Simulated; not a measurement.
A set of 12 reactions (substitution), with CCSD(T)/CBS values in kJ/mol:

```json
{"reaction": "`N=CF` + `OCS` → `N=CSCO` + H–F", "ΔE": "-42.2"}
{"reaction": "`C[SiH](Cl)S[SiH2]Cl` + `N[Si](O)(F)Cl` → `CN[Si](O)(F)Cl` + `Cl[SiH2]S[SiH2]Cl`", "ΔE": "96.3"}
{"reaction": "`B[CH](C)[GeH3]` + `O[SiH](F)[O][GeH3]` → `CO[SiH](F)[O][GeH3]` + `B[CH2][GeH3]`", "ΔE": "48.6"}
{"reaction": "`C[CH2][AlH][SH]` + `OB(O)O` → `CCOB(O)O` + `[AlH2][SH]`", "ΔE": "73.0"}
{"reaction": "`C[CH2][InH][F]` + `B[SiH2]O` → `B[SiH2]OCC` + `[F][InH2]`", "ΔE": "63.6"}
{"reaction": "`C[CH2][Sn][OH]` + `C=C=CO` → `C=C=COC` + `[CH3][Sn][OH]`", "ΔE": "27.1"}
{"reaction": "`O[SiH](O)CF` + `O[SiH2][SeH]` → `FCO[SiH2][SeH]` + `O[SiH2]O`", "ΔE": "31.0"}
{"reaction": "`Cc1ccsc1` + `O[Si](F)(F)F` → `CO[Si](F)(F)F` + `c1ccsc1`", "ΔE": "66.1"}
{"reaction": "`NC(=O)CO` + `PS` → `OCSP` + `NC=O`", "ΔE": "29.7"}
{"reaction": "`BCC(N)F` + H₂Se → `NC(F)[SeH]` + `BC`", "ΔE": "32.9"}
{"reaction": "`CC1OCCCO1` + `CNP` → `CN(C)P` + `C1COCOC1`", "ΔE": "26.1"}
{"reaction": "`CO[SiH]1C=N1` + `NC[SeH]` → `CNC[SeH]` + `O[SiH]1C=N1`", "ΔE": "-36.6"}
```

Isolated molecules relaxed with PBE0-D4/def2-TZVP; ΔE leaves out vibrations. CCSD(T)/CBS is the MP2 limit (def2-TZVPP, def2-QZVPP) plus CCSD(T) − MP2 in def2-TZVPP, frozen cores. This one scheme is used for every species. Functionals use def2-TZVPP. B3LYP here is the variant with VWN-RPA as its local correlation; programs differ in this. def2 core potentials past Kr. For Ge, In, Se, Sn outer-core shells are correlated without core-valence functions, which leaves a few kJ/mol of doubt a bond. Scalar relativity is left out up to krypton. Each species was taken in one conformer, which may not be the lowest.

Question: Give the mean, mean absolute and largest difference (level minus CCSD(T)/CBS, kJ/mol) for: r2SCAN-D4, B3LYP-D4, ωB97X-V, ωB97M-V, B2PLYP, PBE, PBE0, B3LYP, HF/def2-TZVPP, SCS-MP2/def2-TZVPP, CCSD/def2-TZVPP, CCSD(T)/def2-TZVPP, HF/def2-QZVPP, HF/CBS(def2). (Best estimate.)

Answer: Computed: 
```tsv
level	mean	mean absolute	largest
r2SCAN-D4	-1.7	3.6	-9.8
B3LYP-D4	-4.2	6.7	-13.5
ωB97X-V	-2.6	7.0	18.2
ωB97M-V	-0.5	4.0	15.3
B2PLYP	-2.5	5.1	12.0
PBE	-2.6	4.7	-11.9
PBE0	-1.0	3.4	12.0
B3LYP	-3.6	8.2	20.9
HF/def2-TZVPP	-5.0	16.4	40.6
SCS-MP2/def2-TZVPP	-2.1	3.0	-7.1
CCSD/def2-TZVPP	-0.9	4.8	12.5
CCSD(T)/def2-TZVPP	-1.4	3.0	-6.2
HF/def2-QZVPP	-5.1	16.7	41.7
HF/CBS(def2)	-5.1	16.7	41.8
```

The largest T1 diagnostic in the set is 0.016, for `[F][InH2]` (customary mark 0.02).

CCSD(T)/CBS is a level of theory with its own doubt, and the functionals carry their triple-zeta basis error, so these figures describe this set and don't rank the functionals.

Wall times of runs on species here (2 to 17 atoms): PBE0-D4/def2-TZVPP single point (48 runs), 0.15 to 8.5 s each on 2 to 4 threads, plus one NVIDIA H100 GPU for 5 of the runs; wB97X-V/def2-TZVPP single point (48 runs), 0.4 to 23 s each on 2 to 4 threads, plus one NVIDIA H100 GPU for 5 of the runs; MP2/def2-QZVPP single point (37 runs), 2.9 to 55 s each on 2 to 4 threads, plus one NVIDIA H100 GPU for 6 of the runs; PBE0-D4/def2-TZVP vibrational analysis (33 runs), 1.2 s to 6.4 min each on 2 to 4 threads, plus one NVIDIA H100 GPU for 2 of the runs. They ran on various AMD EPYC, Arm Neoverse and Intel Xeon processors (where recorded). Some hosts and some GPUs were shared with other jobs. The program was a development build.
